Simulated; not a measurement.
`BN(C)[SiH3]` + `C[AsH][SiH3]` → `C[As](C)[SiH3]` + `BN[SiH3]`  (substitution at a C–N bond)

Program: an electronic-structure code. Geometries: PBE0-D4/def2-TZVP. ΔE: electronic, gas phase. CCSD(T)/CBS adds triple-zeta CCSD(T) − MP2 to the extrapolated MP2 energy (def2 sets, frozen cores). Functionals use def2-TZVPP. For As outer-core shells are correlated without core-valence functions, which leaves a few kJ/mol of doubt a bond. Scalar relativity is left out up to krypton.

| level | ΔE (kJ/mol) | difference from CCSD(T)/CBS |
| --- | --- | --- |
| r2SCANh-D4 | -47.3 | 1.0 |
| BHLYP-D4 | -46.0 | 2.3 |
| CAM-B3LYP-D4 | -43.3 | 5.0 |
| PBE | -44.1 | 4.2 |
| BLYP | -44.0 | 4.3 |
| r2SCAN | -47.1 | 1.2 |
| BHLYP | -44.5 | 3.8 |
| HF/def2-TZVPP | -44.9 | 3.4 |
| CCSD(T)/def2-TZVPP | -47.9 | 0.4 |
| HF/CBS(def2) | -44.5 | 3.8 |
| CCSD(T)/CBS | -48.3 | 0 |

Largest T1 diagnostic among the species: 0.012.

In def2-TZVPP, CCSD(T) changes the Hartree–Fock value by −3.0 kJ/mol (the triples alone add −0.3 kJ/mol) and MP2 changes it by −8.2 kJ/mol. At CCSD(T), def2-SVP lies +18.4 kJ/mol from the extrapolated value and def2-TZVPP +0.4 kJ/mol. Leaving LDA and LC-ωPBE aside and taking each functional with its dispersion term where it has one, the values, not all of them listed here, spread over 4.7 kJ/mol, from PBE-QIDH to CAM-B3LYP-D4. LDA lies +8.2 kJ/mol from PBE without D4.

CCSD(T)/CBS has its own doubt, a few kJ/mol and more with outer-core shells, so smaller differences from it don't rank the levels.

Wall-clock times of runs on species here (9 to 13 atoms): LC-wPBE/def2-TZVPP single point (2 runs), 1.1 to 1.7 s each on 4 threads; PBE0-D4/def2-TZVP vibrational analysis (4 runs), 32 s to 3.8 min each on 2 to 4 threads. The processor was Arm Neoverse V2 (where recorded). Some hosts were shared with other jobs. The program was a development build.
